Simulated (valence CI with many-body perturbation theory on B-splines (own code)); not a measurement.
# Valence orbitals of Ts XLVI

Calculated by valence CI with perturbative core correlation (CI+MBPT): four valence electrons over a frozen Dirac-Fock core [Xe] 4f14, radial functions for each j: 9 s, 9 p, 10 d, 8 f, 5 g, 3 h, 1 i, with the one-electron correlation potential Σ1 (screened to all orders), the two-electron term Σ2, the three-electron term Σ3, Breit, model QED; selected single and double excitations, second order for the rest (own B-spline code, finite nucleus).

No measured spectrum was set against this ion. As an estimate, large intervals hold to a few tenths of a per cent, small ones and those within an open d or f shell to about a per cent. The list stops below the first excitations out of the core. Only levels of the ground parity were solved; by the run's estimate the other parity begins above the list, which can be wrong where configurations are misplaced. The start configuration was taken from a lighter ion of the sequence.

These are the spectroscopic orbitals of the CI (the correlating ones are not listed), shaped by the core and the other valence electrons. h is the expectation value of the core's Dirac-Fock operator, without the valence repulsion; Σ1 is computed up to l = 3 at one energy for each symmetry, that of its lowest orbital but kept below the first core excitation, so for empty shells it is not the orbital's own correlation shift; Breit and QED include the response of the core.

```
Orbital  h (hartree)  Σ1 (cm⁻¹)  Breit (cm⁻¹)  QED (cm⁻¹)  ⟨r⟩ (bohr)
  6s1/2      -57.498     -17255         13100        8669      0.6634
  7s1/2      -38.455      -7061          7032        4722      0.9909
  8s1/2      -27.593      -3783          4157        2856       1.383
  6p1/2      -55.152     -18302         19592        2019      0.6746
  7p1/2      -37.143      -7690         10787        1130       1.008
  8p1/2      -26.782      -4147          6309         692       1.407
  6p3/2      -49.163     -11198          7168        2079      0.7623
  7p3/2      -33.816      -5339          4159        1218       1.110
  8p3/2       -24.73      -3054          3166         765       1.527
  5d3/2       -72.07     -23139         14453       -1154      0.4723
  6d3/2      -45.544     -11468          6852        -393      0.7800
  7d3/2       -31.72      -5865          3929        -211       1.146
  5d5/2      -70.035     -20376          9014        -324      0.4884
  6d5/2      -44.532     -11394          4470       -29.0      0.7992
  7d5/2      -31.138      -5872          2672        -6.2       1.169
  5f5/2       -61.26     -41051          4494       -1394      0.4958
  6f5/2      -40.239     -12469          2437        -598      0.8265
  5f7/2      -60.689     -34163          1789        -974      0.5024
  6f7/2      -39.937     -11806          1074        -401      0.8337
  5g7/2      -52.216                     57.5        -813      0.4949
  5g9/2      -52.101                    -1313        -682      0.4975
```

Among the shells of the start configuration 5d4, Σ1 is largest in size for 5d3/2, where it is 0.15 % of h.

Lowest root of each symmetry, sizes in configuration state functions:

```csv
J,Parity,Roots,Reference,Variational,Second order,Change by selected CI (cm⁻¹),Change by second order (cm⁻¹)
0,even,4,34,7839,54737,-5276,-3
1,even,3,69,15726,166606,-4077,-8
2,even,6,117,25218,267449,-4949,-12
3,even,4,121,24518,296118,-5095,-15
4,even,5,129,24426,280974,-4992,-18
5,even,2,103,20638,252967,-4274,-19
6,even,2,84,17741,220199,-4643,-16
```

Cost: the run behind this took 2.2 min of wall time on one thread of Arm Neoverse V1. The host was shared with other jobs, which can slow a run.
